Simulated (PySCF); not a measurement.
# Finite-field polarisability of C- (carbon, charge -1)

[He] 2s2 2p3, high-spin 4S determinant. Computed with PySCF 2.14 in dyall-av3z, with scalar relativity by spin-free X2C-1e. Frozen: 1s2. Energy changes in a uniform field (μhartree):

```
axis  F (au)        HF       MP2      CCSD   CCSD(T)
   x  0.0023  -102.595  -117.328  -120.352  -125.804
   x  0.0046  -412.027  -471.174  -483.430  -505.320
```

(1) Derive α along x at CCSD(T) from the two fields.

(2) And the mean polarisability at each level?

The polarisability of an anion needs two sets of diffuse s and p functions; this basis lacks them, so these values show the method and not the converged property.

Results:

(1) With ΔE = −αF²/2 − γF⁴/24, α = −(16 ΔE(F) − ΔE(2F))/(6F²) = 47.50 bohr³.

(2) HF 38.74, MP2 44.30, CCSD 45.44, CCSD(T) 47.50 bohr³.
